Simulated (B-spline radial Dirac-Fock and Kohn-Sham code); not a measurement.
X-ray scattering factor of Bk⁸¹⁺

System: the Bk⁸¹⁺ ion, [Ne] 3s2 3p4.

Input of the calculation (task.json; shells as n, l, electrons):

```json
{"items": [{
  "Z": 97,
  "q": 81,
  "cfg": [[1, 0, 2], [2, 0, 2], [2, 1, 6], [3, 0, 2], [3, 1, 4]],
  "A": 247,
  "rrms": 5.8153,
  "do": ["scatter"],
  "s": [0.0, 0.05, 0.1, 0.15, 0.2, 0.25, 0.3, 0.35, 0.4, 0.45, 0.5, 0.6, 0.7, 0.8, 0.9, 1.0, 1.1, 1.2, 1.4, 1.6, 1.8, 2.0, 2.5, 3.0, 3.5, 4.0, 5.0, 6.0],
  "pz": [0, 0.1, 0.2, 0.3, 0.4, 0.5, 0.6, 0.8, 1.0, 1.2, 1.4, 1.6, 1.8, 2.0, 2.5, 3.0, 4.0, 5.0, 7.0, 10.0, 15.0, 20.0, 30.0, 40.0, 60.0, 100.0],
  "hv_scatter": [2000, 5000, 10000, 30000, 50000, 100000, 500000, 1000000]
}]}
```

Command: `python xray_run.py task.json out`

Calculated with a B-spline atomic structure program, using Dirac-Fock densities. f₀ is the Fourier transform of the spherical electron density, S the Waller-Hartree incoherent function, and s = sin θ/λ.

```
s (Å⁻¹)      f₀      S
      0  16.000  0.000
   0.05  15.997  0.003
    0.1  15.990  0.013
   0.15  15.977  0.028
    0.2  15.959  0.050
   0.25  15.936  0.078
    0.3  15.907  0.112
   0.35  15.874  0.152
    0.4  15.836  0.197
   0.45  15.793  0.249
    0.5  15.745  0.306
    0.6  15.635  0.436
    0.7  15.507  0.587
    0.8  15.361  0.756
    0.9  15.199  0.943
      1  15.021  1.145
    1.1  14.829  1.360
    1.2  14.623  1.588
    1.4  14.178  2.070
    1.6  13.695  2.576
    1.8  13.184  3.095
      2  12.657  3.613
    2.5  11.323  4.852
      3  10.063  5.951
    3.5   8.954  6.891
      4   8.029  7.686
      5   6.676  8.954
      6   5.767  9.952
```

f₀ starts at the number of electrons, 16, and has fallen to half at s ≈ 4.02 Å⁻¹. The sum of ⟨r²⟩ over the electrons is 0.1405 bohr².
